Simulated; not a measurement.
Ideal-gas functions of FH4IOSi2 (`O[SiH](F)[SiH2]I`) at 500 K and 1 bar, from a frequency run at PBE0-D4/def2-TZVP.

Molar mass 222.1 g/mol, point group C1 (symmetry number 1), electronic degeneracy 1, moments of inertia 159.796, 689.043, 738.247 u Å². Harmonic wavenumbers (cm⁻¹, unscaled): 36, 73, 149, 246, 316, 353, 373, 433, 462, 628, 739, 766, 829, 852, 901, 930, 965, 2226, 2244, 2254, 3858.

Use S(trans) = R[1.5 ln M + 2.5 ln T − 1.1517]; rotational temperatures θ = 24.2544 K / I; S(rot) = R[ln(√π/σ · √(T³/θAθBθC)) + 1.5]; for each mode x = 1.438777 ν̃/T, S = R[x/(eˣ − 1) − ln(1 − e⁻ˣ)] and H = RT x/(eˣ − 1); 1 cm⁻¹ = 0.0119627 kJ/mol; R = 8.31446 J/(mol·K).

By hand: the entropy, in J/(mol·K).

Translation 187.0. Rotation: θ = 0.1518, 0.0352, 0.0329 K, giving 130.7. Vibration, mode by mode: 27.17, 21.30, 15.42, 11.36, 9.39, 8.53, 8.11, 7.00, 6.53, 4.44, 3.45, 3.25, 2.81, 2.67, 2.39, 2.24, 2.07, 0.10, 0.10, 0.10, 0.00, in all 138.4. Electronic 0.0. Sum 456.1 J/(mol·K).

By hand: H − E and G − E in kJ/mol, counted from the electronic energy.

Zero-point energy ½ × 19633 × 0.0119627 = 117.4; thermal vibration 33.6; translation, rotation and pV give 4 RT = 16.6. H − E = 167.6 kJ/mol, and G − E = 167.6 − 500 × 456.1/1000 = -60.4 kJ/mol.

Vibration gives 30 % of the entropy, 63.9 J/(mol·K) of it from the modes under 150 cm⁻¹: soft modes count most, and the harmonic formula is weakest for them. The sum counts one conformer and one mirror image; others add a mixing term.

Wall times of runs on this molecule (9 atoms): PBE0-D4/def2-TZVP relaxation, 46 s; PBE0-D4/def2-TZVP vibrational analysis, 6.1 min. They ran on 4 threads of Arm Neoverse V1 (where recorded). Some hosts were shared with other jobs. The program was a development build.
